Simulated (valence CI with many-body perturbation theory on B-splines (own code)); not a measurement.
Ac LIX: calculated level list

Level of theory: relativistic CI+MBPT: three valence electrons over a frozen Dirac-Fock core [Ar] 3d10, a basis of 11 s, 11 p, 9 d, 7 f, 5 g, 2 h, 1 i functions for each j, with the one-electron correlation potential Σ1, the two-electron term Σ2, the three-electron term Σ3, Breit, model QED; selected CI, second order for the rest (own B-spline code, finite nucleus).

The last digits are not significant, and no measured levels were compared; by estimate large intervals hold to a few tenths of a per cent, small ones and those within an open d or f shell to about a per cent.

Levels 46 to 72 of 72, with energies above the lowest level, (4s^2 4p1/2) J=1/2. "Leading %" is the weight of the configuration and term that name the level; weights of strongly mixed levels are sums over their largest components and can fall short. In the jj column 3d3/2^4 stands for four electrons in 3d with j = 3/2. Lifetimes count E1, E2, E3, M1 and M2 decay at the calculated energies, and are blank where another channel may lead or the interval is too uncertain; long ones can be off by a factor of two.

| No. | Configuration | Term | J | E (× 10³ cm⁻¹) | Leading % | g | Leading jj | Lifetime |
| --- | --- | --- | --- | --- | --- | --- | --- | --- |
| 46 | 4s4p4d | ²F° | 7/2 | 7482.1 | 62 | 1.228 | 4s 4p3/2 4d5/2 (95 %) | 840 fs |
| 47 | 4s4p4d | ²D° | 3/2 | 7489.6 | 42 | 1.139 | 4s 4p3/2 4d5/2 (92 %) | 831 fs |
| 48 | 4s4p4d | ²F° | 7/2 | 7567.7 | 65 | 1.220 | 4s 4p3/2 4d5/2 (98 %) | 299 fs |
| 49 | 4s4p4d | ²P° | 1/2 | 7610.6 | 85 | 0.718 | 4s 4p3/2 4d5/2 (96 %) | 850 fs |
| 50 | 4s4p4d | ²P° | 3/2 | 7651.5 | 75 | 1.306 | 4s 4p3/2 4d5/2 (99 %) | 280 fs |
| 51 | 4s4p4d | ²D° | 5/2 | 7685.9 | 61 | 1.111 | 4s 4p3/2 4d5/2 (96 %) | 249 fs |
| 52 | 4p²4d | ²F | 5/2 | 8069.8 | 50 | 0.949 | 4p1/2 4p3/2 4d3/2 (96 %) | 582 fs |
| 53 | 4p²4d | ⁴F | 3/2 | 8093.3 | 41 | 0.905 | 4p1/2 4p3/2 4d3/2 (99 %) | 418 fs |
| 54 | 4p²4d | ⁴D | 1/2 | 8096.9 | 81 | 0.167 | 4p1/2 4p3/2 4d3/2 (99 %) | 427 fs |
| 55 | 4p²4d | ²G | 7/2 | 8145.6 | 51 | 1.026 | 4p1/2 4p3/2 4d3/2 (95 %) | 430 fs |
| 56 | 4p²4d | ²D | 3/2 | 8269.5 | 41 | 1.156 | 4p1/2 4p3/2 4d3/2 (96 %) | 161 fs |
| 57 | 4p²4d | ²D | 5/2 | 8285.8 | 35 | 1.162 | 4p1/2 4p3/2 4d3/2 (92 %) | 168 fs |
| 58 | 4p²4d | ²P | 1/2 | 8289.7 | 36 | 1.718 | 4p1/2 4p3/2 4d3/2 (95 %) | 179 fs |
| 59 | 4p²4f | ²F° | 5/2 | 8342.5 | 40 | 0.846 | 4p1/2^2 4f5/2 (99 %) | 1.29 ps |
| 60 | 4p²4f | ²F° | 7/2 | 8492.7 | 36 | 1.137 | 4p1/2^2 4f7/2 (99 %) | 2.04 ps |
| 61 | 4p²4d | ⁴D | 7/2 | 8528.2 | 48 | 1.305 | 4p1/2 4p3/2 4d5/2 (99 %) | 453 fs |
| 62 | 4p²4d | ²G | 9/2 | 8563.0 | 62 | 1.178 | 4p1/2 4p3/2 4d5/2 (95 %) | 709 fs |
| 63 | 4p²4d | ²P | 3/2 | 8594.4 | 49 | 1.344 | 4p1/2 4p3/2 4d5/2 (97 %) | 421 fs |
| 64 | 4p²4d | ²D | 5/2 | 8607.9 | 39 | 1.116 | 4p1/2 4p3/2 4d5/2 (94 %) | 463 fs |
| 65 | 4s4d² | ⁴F | 3/2 | 8707.3 | 75 | 0.518 | 4s 4d3/2^2 (93 %) | 148 fs |
| 66 | 4p²4d | ²F | 7/2 | 8709.1 | 60 | 1.119 | 4p1/2 4p3/2 4d5/2 (91 %) | 405 fs |
| 67 | 4p²4d | ⁴P | 5/2 | 8712.0 | 39 | 1.262 | 4p1/2 4p3/2 4d5/2 (94 %) | 308 fs |
| 68 | 4p³ | ²P° | 3/2 | 8743.2 | 50 | 1.303 | 4p3/2^3 (98 %) | 145 fs |
| 69 | 4p²4d | ²D | 3/2 | 8747.8 | 60 | 0.907 | 4p1/2 4p3/2 4d5/2 (92 %) | 352 fs |
| 70 | 4p²4d | ²P | 1/2 | 8750.6 | 55 | 1.196 | 4p1/2 4p3/2 4d5/2 (95 %) | 453 fs |
| 71 | 4s4d² | ⁴F | 5/2 | 8773.4 | 46 | 1.061 | 4s 4d3/2^2 (90 %) | 127 fs |
| 72 | 4s4d² | ⁴P | 1/2 | 8841.0 | 57 | 2.235 | 4s 4d3/2^2 (93 %) | 134 fs |

Time and hardware: the calculation behind this took 81 s of wall time on one thread of Intel Xeon 6975P-C (Granite Rapids). The host was shared with other jobs.
